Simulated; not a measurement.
`N=C(F)CCl` + `[SiH3][SbH2]` → `ClC[SiH2][SbH2]` + `N=CF`  (formal exchange of groups at a C–C bond)

Computed with an electronic-structure code on PBE0-D4/def2-TZVP structures; ΔE is electronic, products minus reactants. CCSD(T)/CBS adds triple-zeta CCSD(T) − MP2 to the extrapolated MP2 energy (def2 sets, frozen cores). This one scheme is used for every species. Elements past krypton have def2 core potentials. For Sb outer-core shells are correlated without core-valence functions, which leaves a few kJ/mol of doubt a bond. One conformer a species, not always the lowest.

```tsv
species	MP2/CBS(def2) energy (Eh)
`N=C(F)CCl`	-692.09178
`[SiH3][SbH2]`	-532.03837
`ClC[SiH2][SbH2]`	-1030.44935
`N=CF`	-193.68710
```

Task: Work out ΔE.

Result: ΔE = (-1030.44935) + (-193.68710) − (-692.09178) − (-532.03837) = -0.00630 Eh = -16.5 kJ/mol. CCSD(T)/CBS gives -13.4 kJ/mol.

Largest T1 diagnostic among the species: 0.014.

In def2-TZVPP, CCSD(T) changes the Hartree–Fock value by −6.2 kJ/mol (the triples alone add −0.5 kJ/mol) and MP2 changes it by −9.3 kJ/mol. The D4 term adds −5.1 kJ/mol with B3LYP and −3.1 kJ/mol with PBE0; it sums over pairs of atoms, weighted by their polarisabilities, and B3LYP, whose exchange is more repulsive, gets the larger term.

B3LYP here is the variant with VWN-RPA as its local correlation; programs differ in this.

Wall-clock times of runs on species here (5 to 10 atoms): PBE0-D4/def2-TZVPP single point (4 runs), 0.75 to 4.1 s each on 2 to 4 threads; PBE0-D4/def2-TZVP vibrational analysis (3 runs), 18 s to 2.4 min each on 2 threads. They ran on Arm Neoverse V1 or Arm Neoverse V2 (where recorded). Some hosts were shared, so the times are rough. The program was a development build.
